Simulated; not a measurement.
Values are calculated unless marked as measured or tabulated.
The radon ion Rn58+, configuration [Ar] 3d10 (the NIST ground configuration).

Code: a radial shooting solver on a logarithmic mesh with Libxc functionals. Model: non-relativistic Kohn-Sham, PBE, spin-polarised, spherical densities, point nucleus; relativity is left out, which matters for an element this heavy.

Energy parts (Ry):
total: -38258.9937
kinetic: 38255.7587
electron-nucleus: -82210.2153
Hartree: 6216.9353
exchange-correlation: -521.4724

Orbitals (lengths in bohr, moments of r in powers of bohr; <r^-3> diverges for s and p1/2; r(max) is where P^2 peaks):
| orbital | occ. | eigenvalue (Ry) | r(max) | <r> | <1/r> | <r^-3> |
|---|---|---|---|---|---|---|
| 1s | 2 | -6665.268 | 0.01168 | 0.01759 | 85.45 | - |
| 2s | 2 | -1339.597 | 0.06322 | 0.07363 | 20.25 | - |
| 2p | 6 | -1302.508 | 0.04896 | 0.06213 | 20.29 | 22900 |
| 3s | 2 | -497.8410 | 0.1696 | 0.1801 | 8.133 | - |
| 3p | 6 | -480.7397 | 0.1589 | 0.1707 | 8.088 | 5390 |
| 3d | 10 | -449.6753 | 0.1238 | 0.1479 | 8.005 | 973.0 |
| 4s | 0 | -257.2787 | 0.3433 | 0.3422 | 4.254 | - |
| 4p | 0 | -249.6880 | 0.3370 | 0.3363 | 4.213 | 1948 |

The highest occupied level is 3d at -6118.1 eV. For comparison, the ionisation energy in NIST's Atomic Spectra Database is 6169 eV (theoretical). In exact Kohn-Sham theory the highest level is minus the ionisation energy, but local and semilocal functionals leave it too shallow, through self-interaction and a potential that decays too fast; potentials with the right tail come closer. The density falls to 0.001 e/bohr^3 at r = 0.56 bohr. Summed over all electrons, <r^2> = 0.5697 bohr^2, which gives a Langevin (diamagnetic) susceptibility term of -0.451 x 10^-6 cm^3/mol. Virial ratio -V/T = 2.00008. The electron density at the nucleus is 4.556e+05 e/bohr^3.

The run behind this took 0.12 s on one thread (processor not recorded).
